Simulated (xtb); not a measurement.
Calculation: xtb with GFN2-xTB.

```
xtb start.xyz --ohess tight --gfn 2 --chrg 0 --uhf 0 --iterations 400

# start.xyz
7

C     -0.919331     0.154825     0.196651
S      0.091901    -0.952877    -0.808279
C      1.607111    -0.378582    -0.330409
N      2.637273     0.029544     0.010179
H     -0.734466     1.198454    -0.073796
H     -0.706252     0.013943     1.260244
H     -1.976237    -0.065306     0.023548
```

Output:

```
[...]
         1        2.0000           -0.7469835             -20.3265
       ...           ...                  ...                  ...
         5        2.0000           -0.5322343             -14.4828
         6        2.0000           -0.5274090             -14.3515
         7        2.0000           -0.5095615             -13.8659
         8        2.0000           -0.5019482             -13.6587
         9        2.0000           -0.4800315             -13.0623
        10        2.0000           -0.4403909             -11.9836
        11        2.0000           -0.4023273             -10.9479 (HOMO)
        12                         -0.2623357              -7.1385 (LUMO)
        13                         -0.2235892              -6.0842
        14                         -0.2018717              -5.4932
        15                         -0.1476005              -4.0164
        16                         -0.0216664              -0.5896
       ...                                ...                  ...
        24                          1.1416253              31.0652
      -------------------------------------------------------------
                  HL-Gap            0.1399917 Eh            3.8094 eV
             Fermi-level           -0.3323315 Eh           -9.0432 eV


         :::::::::::::::::::::::::::::::::::::::::::::::::::::
         ::                     SUMMARY                     ::
         :::::::::::::::::::::::::::::::::::::::::::::::::::::
         :: total energy             -11.922634649357 Eh    ::
         :: gradient norm              0.000126697679 Eh/a0 ::
         :: HOMO-LUMO gap              3.809366785918 eV    ::
         ::.................................................::
         :: SCC energy               -12.102184061611 Eh    ::
         :: -> isotropic ES            0.009261354415 Eh    ::
         :: -> anisotropic ES          0.003582465061 Eh    ::
         :: -> anisotropic XC          0.018407042194 Eh    ::
         :: -> dispersion             -0.003582873584 Eh    ::
         :: repulsion energy           0.179549412254 Eh    ::
         :: add. restraining           0.000000000000 Eh    ::
         :: total charge              -0.000000000000 e     ::
         :::::::::::::::::::::::::::::::::::::::::::::::::::::

           -------------------------------------------------
          |                Numerical Hessian                |
           -------------------------------------------------
step length          :   0.00500
SCC accuracy         :   0.30000
Hessian scale factor :   1.00000
frozen atoms in %    :   0.00000    0
RMS gradient         :   0.00013
estimated CPU  time      0.00 min
estimated wall time      0.00 min

writing file <hessian>.

 projected vibrational frequencies (cm⁻¹)
eigval :       -0.00    -0.00     0.00     0.00     0.00     0.00
eigval :       97.77   159.03   381.03   445.09   705.68   715.13
eigval :      944.07   958.97  1314.92  1437.49  1438.09  2320.95
eigval :     3040.39  3048.78  3061.69
           -------------------------------------------------
          |                Property Printout                |
           -------------------------------------------------

    * Orbital Energies and Occupations

         #    Occupation            Energy/Eh            Energy/eV
      -------------------------------------------------------------
         1        2.0000           -0.7469836             -20.3265
         2        2.0000           -0.6573188             -17.8866
         3        2.0000           -0.6345426             -17.2668
         4        2.0000           -0.5607231             -15.2581
         5        2.0000           -0.5322343             -14.4828
         6        2.0000           -0.5274090             -14.3515
         7        2.0000           -0.5095616             -13.8659
         8        2.0000           -0.5019483             -13.6587
         9        2.0000           -0.4800315             -13.0623
        10        2.0000           -0.4403909             -11.9836
        11        2.0000           -0.4023273             -10.9479 (HOMO)
        12                         -0.2623357              -7.1385 (LUMO)
        13                         -0.2235892              -6.0842
        14                         -0.2018717              -5.4932
        15                         -0.1476006              -4.0164
        16                         -0.0216665              -0.5896
        17                          0.0381847               1.0391
        18                          0.0424142               1.1542
        19                          0.1040861               2.8323
        20                          0.1837544               5.0002
        21                          0.2025172               5.5108
        22                          0.2065319               5.6200
       ...                                ...                  ...
        24                          1.1416252              31.0652
      -------------------------------------------------------------
                  HL-Gap            0.1399916 Eh            3.8094 eV
             Fermi-level           -0.3323315 Eh           -9.0432 eV

     #   Z          covCN         q      C6AA      α(0)
     1   6 C        3.744    -0.056    21.655     6.638
     2  16 S        1.952    -0.068   143.865    20.188
     3   6 C        1.886     0.144    27.626     8.489
     4   7 N        0.919    -0.228    25.947     7.363
     5   1 H        0.925     0.068     2.103     2.268
     6   1 H        0.925     0.068     2.103     2.268
     7   1 H        0.925     0.071     2.070     2.250

 Mol. C6AA /au·bohr⁶  :        977.342302
 Mol. C8AA /au·bohr⁸  :      30920.346314
 Mol. α(0) /au        :         49.462799

Wiberg/Mayer (AO) data.
largest (>0.10) Wiberg bond orders for each atom

 ---------------------------------------------------------------------------
     #   Z sym  total        # sym  WBO       # sym  WBO       # sym  WBO
 ---------------------------------------------------------------------------
     1   6 C    3.968 --     5 H    0.984     6 H    0.984     7 H    0.979
                             2 S    0.976
     2  16 S    2.355 --     3 C    1.142     1 C    0.976     4 N    0.211
     3   6 C    3.941 --     4 N    2.781     2 S    1.142
     4   7 N    3.031 --     3 C    2.781     2 S    0.211
     5   1 H    0.995 --     1 C    0.984
     6   1 H    0.995 --     1 C    0.984
     7   1 H    0.995 --     1 C    0.979
 ---------------------------------------------------------------------------

Topologies differ in total number of bonds
Writing topology from bond orders to xtbtopo.mol

molecular dipole:
                 x           y           z       tot (Debye)
 q only:       -1.056       0.136       0.143
   full:       -1.501       0.158       0.172       3.861
molecular quadrupole (traceless):
                xx          xy          yy          xz          yz          zz
 q only:       -3.450      -0.725       1.667      -0.648      -0.221       1.783
  q+dip:       -5.534      -0.502       2.589      -0.412      -1.242       2.945
   full:       -6.172      -1.547       2.933      -1.329      -0.844       3.239

           -------------------------------------------------
          |                Geometry Summary                 |
           -------------------------------------------------

      molecular mass/u    :       73.1167847
   center of mass at/Å    :        0.6056395      -0.4306266      -0.3554431
  moments of inertia/u·Å² :        0.3336604E+02   0.1172753E+03   0.1474199E+03
rotational constants/cm⁻¹ :        0.5052332E+00   0.1437441E+00   0.1143511E+00

 * 5 selected distances

     #   Z          #   Z                                           value/Å
     2  16 S        3   6 C                                       1.6772518 (max)
     3   6 C        4   7 N                                       1.1460907
     1   6 C        5   1 H                                       1.0856578
     1   6 C        6   1 H                                       1.0856585
     1   6 C        7   1 H                                       1.0854821 (min)

 * 3 distinct bonds (by element types)

   Z      Z             #   av. dist./Å        max./Å        min./Å
   1 H    6 C           3     1.0855994     1.0856585     1.0854821
   6 C    7 N           1     1.1460907     1.1460907     1.1460907
   6 C   16 S           1     1.6772518     1.6772518     1.6772518

           -------------------------------------------------
          |               Frequency Printout                |
           -------------------------------------------------
Molecule has the following symmetry elements: (sigma)
It seems to be the Cs point group
 projected vibrational frequencies (cm⁻¹)
eigval :       -0.00    -0.00     0.00     0.00     0.00     0.00
eigval :       97.77   159.03   381.03   445.09   705.68   715.13
eigval :      944.07   958.97  1314.92  1437.49  1438.09  2320.95
eigval :     3040.39  3048.78  3061.69
 reduced masses (amu)
   1: 15.14   2: 19.97   3: 16.93   4: 20.64   5: 21.94   6: 14.09   7:  1.90   8: 13.43
   9: 13.36  10: 12.86  11: 17.92  12: 20.05  13:  2.96  14:  4.31  15:  2.49  16:  1.64
  17:  1.65  18: 12.87  19:  1.27  20:  2.01  21:  1.92
 IR intensities (km·mol⁻¹)
   1:  4.08   2:  0.54   3:  0.73   4:  0.60   5:  0.78   6:  3.84   7:  0.07   8:  7.89
   9: 14.85  10:  2.38  11:  7.44  12:  5.10  13:  0.87  14: 10.03  15:  1.07  16:  8.34
  17:  5.83  18:280.76  19:  0.40  20:  2.59  21:  0.99
 Raman intensities (Ä⁴*amu⁻¹)
   1:  0.00   2:  0.00   3:  0.00   4:  0.00   5:  0.00   6:  0.00   7:  0.00   8:  0.00
   9:  0.00  10:  0.00  11:  0.00  12:  0.00  13:  0.00  14:  0.00  15:  0.00  16:  0.00
  17:  0.00  18:  0.00  19:  0.00  20:  0.00  21:  0.00
 output can be read by thermo (or use thermo option).
 writing <g98.out> molden fake output.
 recommended (thermochemical) frequency scaling factor: 1.0
           -------------------------------------------------
          |             Thermodynamic Functions             |
           -------------------------------------------------

cs  symmetry found (for desy threshold:  0.10E+00) used in thermo

          ...................................................
          :                      SETUP                      :
          :.................................................:
          :  # frequencies                          15      :
          :  # imaginary freq.                       0      :
          :  linear?                             false      :
          :  only rotor calc.                    false      :
          :  symmetry                               cs      :
          :  rotational number                       1      :
          :  scaling factor                  1.0000000      :
          :  rotor cutoff                   50.0000000 cm⁻¹ :
          :  imag. cutoff                  -20.0000000 cm⁻¹ :
          :.................................................:

    mode    ω/cm⁻¹     T·S(HO)/kcal·mol⁻¹    T·S(FR)/kcal·mol⁻¹   T·S(vib)
   ------------------------------------------------------------------------
       1     97.77    -1.04304 ( 93.60%)    -0.85739 (  6.40%)    -1.03116
       2    159.03    -0.76365 ( 99.03%)    -0.71346 (  0.97%)    -0.76316
   ------------------------------------------------------------------------

   temp. (K)  partition function   enthalpy   heat capacity  entropy
                                   cal/mol     cal/K/mol   cal/K/mol   J/K/mol
 298.15  VIB   7.31                 1438.496      9.472      8.737
         ROT  0.580E+05              888.752      2.981     24.778
         INT  0.424E+06             2327.248     12.453     33.515
         TR   0.605E+27             1481.254      4.968     38.767
         TOT                        3808.5021    17.4213    72.2820   302.4280

       T/K    H(0)-H(T)+PV         H(T)/Eh          T*S/Eh         G(T)/Eh
   ------------------------------------------------------------------------
    298.15    0.606923E-02    0.517900E-01    0.343435E-01    0.174464E-01
   ------------------------------------------------------------------------

         :::::::::::::::::::::::::::::::::::::::::::::::::::::
         ::                  THERMODYNAMIC                  ::
         :::::::::::::::::::::::::::::::::::::::::::::::::::::
         :: total free energy         -11.905188200048 Eh   ::
         ::.................................................::
         :: total energy              -11.922634649356 Eh   ::
         :: zero point energy           0.045720738405 Eh   ::
         :: G(RRHO) w/o ZPVE           -0.028274289097 Eh   ::
         :: G(RRHO) contrib.            0.017446449308 Eh   ::
         :::::::::::::::::::::::::::::::::::::::::::::::::::::

optimized geometry written to: xtbopt.xyz

           -------------------------------------------------
          | TOTAL ENERGY              -11.922634649356 Eh   |
          | TOTAL ENTHALPY            -11.870844676575 Eh   |
          | TOTAL FREE ENERGY         -11.905188200048 Eh   |
          | GRADIENT NORM               0.000126623435 Eh/α |
          | HOMO-LUMO GAP               3.809366472458 eV   |
           -------------------------------------------------

------------------------------------------------------------------------
```

Cost: roughly 0.27 core-seconds.
